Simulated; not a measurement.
`B[CH2][GeH2][F]` + `OC(F)F` → `BCOC(F)F` + `[F][GeH3]`  (substitution at a C–Ge bond)

Program: an electronic-structure code. Geometries: PBE0-D4/def2-TZVP. ΔE: electronic, gas phase. CCSD(T)/CBS adds triple-zeta CCSD(T) − MP2 to the extrapolated MP2 energy (def2 sets, frozen cores). Functionals use def2-TZVPP. For Ge outer-core shells are correlated without core-valence functions, which leaves a few kJ/mol of doubt a bond. Scalar relativity is left out up to krypton. Each species was taken in one conformer, which may not be the lowest.

| level | ΔE (kJ/mol) |
| --- | --- |
| ωB97X-V | 103.8 |
| CCSD/def2-TZVPP | 112.9 |

Question: What does CCSD(T)/CBS give? (An estimate is asked.)

Answer: the program gave: +117.0 kJ/mol. The listed levels differ from it by -13.2, -4.1 kJ/mol.

Largest T1 diagnostic among the species: 0.012.

In def2-TZVPP, CCSD(T) changes the Hartree–Fock value by +15.0 kJ/mol (the triples alone add +1.3 kJ/mol) and MP2 changes it by +24.2 kJ/mol.

CCSD(T)/CBS has its own doubt, a few kJ/mol and more with outer-core shells, so smaller differences from it don't rank the levels.

Wall-clock times of runs on species here (5 to 11 atoms): PBE0-D4/def2-TZVPP single point (4 runs), 1.4 to 2.2 s each; CCSD(T)/def2-TZVPP single point (4 runs), 15 s to 3.4 min each. They ran on 2 to 4 threads of Arm Neoverse V2 or Intel Xeon Platinum 8488C (where recorded). Some hosts were shared, and the program was a development build.
